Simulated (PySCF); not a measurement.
CCl2F, charge +1, singlet, geometry from GFN2-xTB (a state made from the parent by changing its charge); R2SCAN/6-31G* run with PySCF.

PySCF was given this input:
```python
from pyscf import gto, scf, dft

mol = gto.Mole()
mol.atom = '''
    F    -0.04346639    1.56731242   -0.01240176
    C    -0.00758804    0.27360984   -0.00216501
    Cl    1.47322308   -0.42239037    0.03775658
    Cl   -1.44753333   -0.50393144   -0.03042682
'''
mol.basis = '6-31g*'
mol.charge = 1
mol.verbose = 5
mol.build()

mf = dft.RKS(mol)
mf.xc = 'r2scan'
mf.kernel()
```

The log (banner, timings and long lists left out):

```
PySCF version 2.14.0

[INPUT] verbose = 5
[INPUT] max_memory = 4000
[INPUT] num. atoms = 4
[INPUT] num. electrons = 48
[INPUT] charge = 1
[INPUT] spin (= nelec alpha-beta = 2S) = 0
[INPUT] symmetry False subgroup None
[INPUT] Mole.unit = angstrom
[INPUT] Symbol           X                Y                Z      unit          X                Y                Z       unit  Magmom
[...]
[INPUT] ---------------- BASIS SET ----------------
[INPUT] l, kappa, [nprim/nctr], expnt,             c_1 c_2 ...
[INPUT] F
[...]
                                1051.36609        0.0139160796
                                239.28569         0.0684053245
                                67.3974453        0.23318576
                                21.5199573        0.471267439
                                7.4031013         0.356618546
[...]
                                4.80830834        -0.146451658
                                1.34406986        1.12868858
[...]
                                4.80830834        0.345912103
                                1.34406986        0.722469957
[...]
[INPUT] Cl
[...]
                                3780.35           0.014034
                                860.474           0.069097
                                242.145           0.237452
                                77.3349           0.483034
                                26.247            0.339856
[...]
                                116.984           -0.030714
                                37.4153           -0.112528
                                13.7834           0.045016
                                5.45215           0.589353
                                2.22588           0.465206
[...]
                                1.14427           0.061589
                                0.420377          1.06018
[...]
                                116.984           0.030318
                                37.4153           0.12988
                                13.7834           0.327951
                                5.45215           0.453527
                                2.22588           0.252154
[...]
                                1.14427           0.323572
                                0.420377          0.743507
[...]
[INPUT] C
[...]
                                457.36951         0.0140373
                                103.94869         0.0688426
                                29.210155         0.2321844
                                9.286663          0.4679413
                                3.163927          0.362312
[...]
                                1.8812885         -0.1608542
                                0.5442493         1.1434564
[...]
                                1.8812885         0.316424
                                0.5442493         0.7443083
[...]
nuclear repulsion = 205.072103690154
number of shells = 28
number of NR pGTOs = 156
number of NR cGTOs = 64
basis = 6-31g*
ecp = {}

******** <class 'pyscf.dft.rks.RKS'> ********
method = RKS
initial guess = minao
damping factor = 0
level_shift factor = 0
DIIS = <class 'pyscf.scf.diis.CDIIS'>
diis_start_cycle = 1
diis_space = 8
diis_damp = 0
SCF conv_tol = 1e-09
SCF conv_tol_grad = None
SCF max_cycles = 50
direct_scf = True
direct_scf_tol = 1e-13
XC library pyscf.dft.libxc version 7.1.2
    S. Lehtola, C. Steigemann, M. J. T. Oliveira, and M. A. L. Marques,  SoftwareX 7, 1–5 (2018)
XC functionals = r2scan
    J. W. Furness, A. D. Kaplan, J. Ning, J. P. Perdew, and J. Sun,  J. Phys. Chem. Lett. 11, 8208–8215 (2020)
    J. W. Furness, A. D. Kaplan, J. Ning, J. P. Perdew, and J. Sun,  J. Phys. Chem. Lett. 11, 9248–9248 (2020)
    J. W. Furness, A. D. Kaplan, J. Ning, J. P. Perdew, and J. Sun,  J. Phys. Chem. Lett. 11, 8208–8215 (2020)
    J. W. Furness, A. D. Kaplan, J. Ning, J. P. Perdew, and J. Sun,  J. Phys. Chem. Lett. 11, 9248–9248 (2020)
radial grids:
    Treutler-Ahlrichs [JCP 102, 346 (1995); DOI:10.1063/1.469408] (M4) radial grids

becke partition: Becke, JCP 88, 2547 (1988); DOI:10.1063/1.454033
pruning grids: <function nwchem_prune>
grids dens level: 3
symmetrized grids: False
atomic radii adjust function: <function treutler_atomic_radii_adjust>
small_rho_cutoff = 0
Set gradient conv threshold to 3.16228e-05
Initial guess from minao.
atom F rad-grids = 75, ang-grids = [ 50  50  50  50  50  50  50  50  50  50  50  50  50  50  50  50  50  50
  50  50  50  50  86  86  86  86  86  86  86  86  86 266 266 266 266 266
 266 302 302 302 302 302 302 302 302 302 302 302 302 302 302 302 302 302
 302 302 266 266 266 266 266 266 266 266 266 266 266 266 266 266 266 266
 266 266 266]
atom C rad-grids = 75, ang-grids = [ 50  50  50  50  50  50  50  50  50  50  50  50  50  50  50  50  50  50
  50  50  50  50  86  86  86  86  86  86  86  86  86  86 266 266 266 266
 266 266 302 302 302 302 302 302 302 302 302 302 302 302 302 302 302 302
 302 302 302 302 266 266 266 266 266 266 266 266 266 266 266 266 266 266
 266 266 266]
atom Cl rad-grids = 80, ang-grids = [ 50  50  50  50  50  50  50  50  50  50  50  50  50  50  50  50  50  50
  50  50  50  50  50  50  86  86  86  86  86  86  86  86  86  86  86  86
  86 350 350 350 350 350 350 350 350 350 434 434 434 434 434 434 434 434
 434 434 434 434 434 434 434 434 434 434 350 350 350 350 350 350 350 350
 350 350 350 350 350 350 350 350]
tot_boxes 1512, boxes in each direction [12 10  7]
Padding 4 grids
tot grids = 66144
nelec by numeric integration = 48.97186964544663
E1 = -1867.7399325710194  E2 = 603.8529246343826  Ecoul = 676.0570088367169  Exc = -72.20408420233429
init E= -1058.81490424648
cond(S) = 275.7185928306622
[...]
  mo_energy =
[-1.01265750e+02 -1.01265732e+02 -2.46778393e+01 -1.01370767e+01
 -9.45063519e+00 -9.45060505e+00 -7.19030925e+00 -7.19030800e+00
 -7.18790950e+00 -7.18789704e+00 -7.18789336e+00 -7.18788499e+00
 -1.29526820e+00 -9.23418072e-01 -8.66412809e-01 -6.59075258e-01
 -5.43686467e-01 -5.42957285e-01 -5.24814770e-01 -4.33277275e-01
[...]
  2.06832934e-01  2.19894207e-01  2.41852863e-01  2.49003654e-01
  2.49734809e-01  2.79055196e-01  4.12431041e-01  4.24819623e-01
  5.12025111e-01  5.26615831e-01  5.37908911e-01  5.44891037e-01
  5.94196509e-01  6.40086264e-01  7.39713866e-01  7.77045629e-01
  8.04163148e-01  8.65434301e-01  9.84902166e-01  1.01069398e+00
  1.13125684e+00  1.20063295e+00  1.35996474e+00  1.51607891e+00
  1.61366459e+00  1.67856715e+00  1.68581375e+00  1.78914519e+00
  2.01630012e+00  2.18052731e+00  2.33222819e+00  2.78870095e+00]
nelec by numeric integration = 48.00000190089307
E1 = -1855.0759942677182  E2 = 592.1931403878301  Ecoul = 664.1142994364499  Exc = -71.9211590486198
cycle= 7 E= -1057.81075018973  delta_E= -1.01e-06  |g|= 0.000312  |ddm|= 0.0022
[...]
  mo_energy =
[-1.01508471e+02 -1.01508451e+02 -2.48466985e+01 -1.05690960e+01
 -9.68565909e+00 -9.68562927e+00 -7.43215919e+00 -7.43215389e+00
 -7.42276627e+00 -7.42275201e+00 -7.41864906e+00 -7.41863938e+00
 -1.53081031e+00 -1.18960243e+00 -1.12071772e+00 -8.91347488e-01
 -7.94977749e-01 -7.82892406e-01 -7.60975997e-01 -6.61021828e-01
 -6.32944254e-01 -6.03959382e-01 -5.89531161e-01 -5.66402359e-01
 -4.04382565e-01 -2.86874096e-01 -1.87515598e-01 -1.51367054e-01
  3.72643008e-02  1.56767897e-01  1.87057509e-01  1.90299312e-01
  2.06842947e-01  2.19898110e-01  2.41854729e-01  2.49014739e-01
  2.49737947e-01  2.79069367e-01  4.12441027e-01  4.24831600e-01
  5.12030136e-01  5.26619894e-01  5.37913715e-01  5.44896822e-01
  5.94200681e-01  6.40092784e-01  7.39721200e-01  7.77052836e-01
  8.04160579e-01  8.65441509e-01  9.84875680e-01  1.01067557e+00
  1.13122913e+00  1.20063013e+00  1.35996227e+00  1.51605246e+00
  1.61365856e+00  1.67855582e+00  1.68579839e+00  1.78914474e+00
  2.01630793e+00  2.18051528e+00  2.33221524e+00  2.78869566e+00]
nelec by numeric integration = 48.00000190096654
E1 = -1855.0765369982755  E2 = 592.1936830979989  Ecoul = 664.1149127175873  Exc = -71.92122961958836
cycle= 8 E= -1057.81075021012  delta_E= -2.04e-08  |g|= 6.96e-05  |ddm|= 0.000369
[...]
  mo_energy =
[-1.01508473e+02 -1.01508454e+02 -2.48466880e+01 -1.05690941e+01
 -9.68566160e+00 -9.68563193e+00 -7.43216097e+00 -7.43215655e+00
 -7.42276894e+00 -7.42275512e+00 -7.41865168e+00 -7.41864243e+00
 -1.53079919e+00 -1.18960029e+00 -1.12071785e+00 -8.91342384e-01
 -7.94975342e-01 -7.82889420e-01 -7.60968006e-01 -6.61015609e-01
 -6.32941157e-01 -6.03959849e-01 -5.89533029e-01 -5.66403561e-01
 -4.04380529e-01 -2.86873704e-01 -1.87514459e-01 -1.51361832e-01
  3.72656897e-02  1.56766046e-01  1.87057685e-01  1.90299295e-01
  2.06841247e-01  2.19899160e-01  2.41853898e-01  2.49018527e-01
  2.49737654e-01  2.79070906e-01  4.12441705e-01  4.24830465e-01
  5.12029351e-01  5.26617959e-01  5.37911229e-01  5.44894412e-01
  5.94202214e-01  6.40093885e-01  7.39722170e-01  7.77053482e-01
  8.04162064e-01  8.65442078e-01  9.84881476e-01  1.01068243e+00
  1.13123613e+00  1.20063755e+00  1.35996859e+00  1.51606047e+00
  1.61366377e+00  1.67856282e+00  1.68580639e+00  1.78915133e+00
  2.01631200e+00  2.18052318e+00  2.33222178e+00  2.78870400e+00]
nelec by numeric integration = 48.00000190094012
E1 = -1855.0764745406425  E2 = 592.1936206390867  Ecoul = 664.1148422421808  Exc = -71.92122160309401
cycle= 9 E= -1057.8107502114  delta_E= -1.28e-09  |g|= 1.11e-05  |ddm|= 7.97e-05
[...]
  mo_energy =
[-1.01508474e+02 -1.01508454e+02 -2.48466868e+01 -1.05690937e+01
 -9.68566208e+00 -9.68563223e+00 -7.43216180e+00 -7.43215635e+00
 -7.42276962e+00 -7.42275528e+00 -7.41865236e+00 -7.41864261e+00
 -1.53079740e+00 -1.18960033e+00 -1.12071786e+00 -8.91341476e-01
 -7.94974946e-01 -7.82888964e-01 -7.60966745e-01 -6.61014530e-01
 -6.32940798e-01 -6.03960123e-01 -5.89533408e-01 -5.66403876e-01
 -4.04380296e-01 -2.86873805e-01 -1.87514298e-01 -1.51361133e-01
  3.72653795e-02  1.56766270e-01  1.87057557e-01  1.90298797e-01
  2.06841468e-01  2.19899067e-01  2.41853656e-01  2.49019058e-01
  2.49737473e-01  2.79071081e-01  4.12441617e-01  4.24830223e-01
  5.12029030e-01  5.26617538e-01  5.37910794e-01  5.44894041e-01
  5.94202302e-01  6.40094003e-01  7.39722488e-01  7.77053320e-01
  8.04162269e-01  8.65442072e-01  9.84882545e-01  1.01068358e+00
  1.13123755e+00  1.20063862e+00  1.35996976e+00  1.51606202e+00
  1.61366468e+00  1.67856411e+00  1.68580757e+00  1.78915217e+00
  2.01631285e+00  2.18052437e+00  2.33222282e+00  2.78870541e+00]
nelec by numeric integration = 48.000001900943666
E1 = -1855.0764704284297  E2 = 592.1936165268378  Ecoul = 664.1148371573067  Exc = -71.92122063046892
cycle= 10 E= -1057.81075021144  delta_E= -3.62e-11  |g|= 1.46e-06  |ddm|= 1.61e-05
[...]
  mo_energy =
[-1.01508473e+02 -1.01508454e+02 -2.48466873e+01 -1.05690938e+01
 -9.68566156e+00 -9.68563197e+00 -7.43216064e+00 -7.43215672e+00
 -7.42276885e+00 -7.42275526e+00 -7.41865163e+00 -7.41864260e+00
 -1.53079791e+00 -1.18960023e+00 -1.12071773e+00 -8.91341646e-01
 -7.94974926e-01 -7.82889001e-01 -7.60967080e-01 -6.61014750e-01
 -6.32940846e-01 -6.03959993e-01 -5.89533218e-01 -5.66403714e-01
 -4.04380340e-01 -2.86873674e-01 -1.87514231e-01 -1.51361280e-01
  3.72654803e-02  1.56766345e-01  1.87057650e-01  1.90298955e-01
  2.06841538e-01  2.19899169e-01  2.41853775e-01  2.49018966e-01
  2.49737591e-01  2.79071063e-01  4.12441694e-01  4.24830415e-01
  5.12029190e-01  5.26617743e-01  5.37911011e-01  5.44894246e-01
  5.94202362e-01  6.40094067e-01  7.39722510e-01  7.77053456e-01
  8.04162308e-01  8.65442165e-01  9.84882322e-01  1.01068330e+00
  1.13123723e+00  1.20063836e+00  1.35996950e+00  1.51606164e+00
  1.61366448e+00  1.67856382e+00  1.68580725e+00  1.78915195e+00
  2.01631268e+00  2.18052408e+00  2.33222262e+00  2.78870507e+00]
nelec by numeric integration = 48.00000190094258
E1 = -1855.0764692051064  E2 = 592.1936153035174  Ecoul = 664.1148359986705  Exc = -71.92122069515311
Extra cycle  E= -1057.81075021143  delta_E= 2.96e-12  |g|= 2.92e-06  |ddm|= 5.99e-06
converged SCF energy = -1057.81075021143
```
